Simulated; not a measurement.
Values are calculated unless marked as measured or tabulated.
Ionisation ladder of gadolinium, from Gd to Gd7+. Each ion is in the ground configuration listed by NIST, and IE = E(next ion) - E(this ion). Code: a radial shooting solver on a logarithmic mesh with Libxc functionals. Model: Dirac Kohn-Sham, BLYP, spin-unpolarised, spherical densities, point nucleus; open shells are shared between the two j in proportion to 2j + 1.

Gd: configuration [Xe] 4f7 5d1 6s2; IE, Delta-SCF (eV) 6.571; -e(HOMO) (eV) 2.275; HOMO 5d5/2; <r> HOMO (bohr) 2.90; IE, NIST (eV) 6.150; kind exp.; error (eV) +0.422
Gd+: configuration [Xe] 4f7 5d1 6s1; IE, Delta-SCF (eV) 12.201; -e(HOMO) (eV) 8.191; HOMO 5d5/2; <r> HOMO (bohr) 2.61; IE, NIST (eV) 12.08; kind semi-emp.; error (eV) +0.125
Gd2+: configuration [Xe] 4f7 5d1; IE, Delta-SCF (eV) 19.815; -e(HOMO) (eV) 15.013; HOMO 5d5/2; <r> HOMO (bohr) 2.41; IE, NIST (eV) 20.54; kind semi-emp.; error (eV) -0.725
Gd3+: configuration [Xe] 4f7; IE, Delta-SCF (eV) 43.194; -e(HOMO) (eV) 33.143; HOMO 4f7/2; <r> HOMO (bohr) 0.858; IE, NIST (eV) 44.4; kind semi-emp.; error (eV) -1.246
Gd4+: configuration [Xe] 4f6; IE, Delta-SCF (eV) 74.370; -e(HOMO) (eV) 52.969; HOMO 4f7/2; <r> HOMO (bohr) 0.805
Gd5+: configuration [Kr] 4d10 4f6 5s2 5p5; IE, Delta-SCF (eV) 89.259; -e(HOMO) (eV) 69.283; HOMO 4f7/2; <r> HOMO (bohr) 0.792; IE, NIST (eV) 89; kind theory; error (eV) +0.259
Gd6+: configuration [Kr] 4d10 4f6 5s2 5p4; IE, Delta-SCF (eV) 104.65; -e(HOMO) (eV) 86.333; HOMO 4f7/2; <r> HOMO (bohr) 0.780; IE, NIST (eV) 106; kind theory; error (eV) -1.4
Gd7+: configuration [Kr] 4d10 4f6 5s2 5p3; IE, Delta-SCF (eV) 120.49; -e(HOMO) (eV) 104.07; HOMO 4f7/2; <r> HOMO (bohr) 0.768; IE, NIST (eV) 123; kind theory; error (eV) -2.5

Reference values: NIST Atomic Spectra Database (exp. = measured, semi-emp. = semi-empirical, theory = theoretical value adopted there). Errors are taken from the NIST values before rounding. The ionisation energy per charge of the ion left behind rises most, in proportion, at Gd3+ ([Xe] 4f7), from 6.605 to 10.798 eV. Against the entries that are not theoretical the mean signed error is +0.4 % and the largest +6.9 %. Spin polarisation and multiplet splitting are left out, so open shells lie too high by an amount that depends on their filling. Sharing an open shell by 2j + 1 raises it above the true ground level by a part of the spin-orbit splitting, which enters the differences from NIST.

Beside tabulated values, note that spin-unpolarised runs miss the spin-polarisation part of the exchange energy of open shells. No tabulated value is given for the 4+ ions of Nd, Pm and Eu to Yb, where it belongs to another shell than the one emptied here.

Cost: 9 timed runs behind this took 0.21 to 5.5 s of wall time each (median 0.21 s), on one thread (processor not recorded).
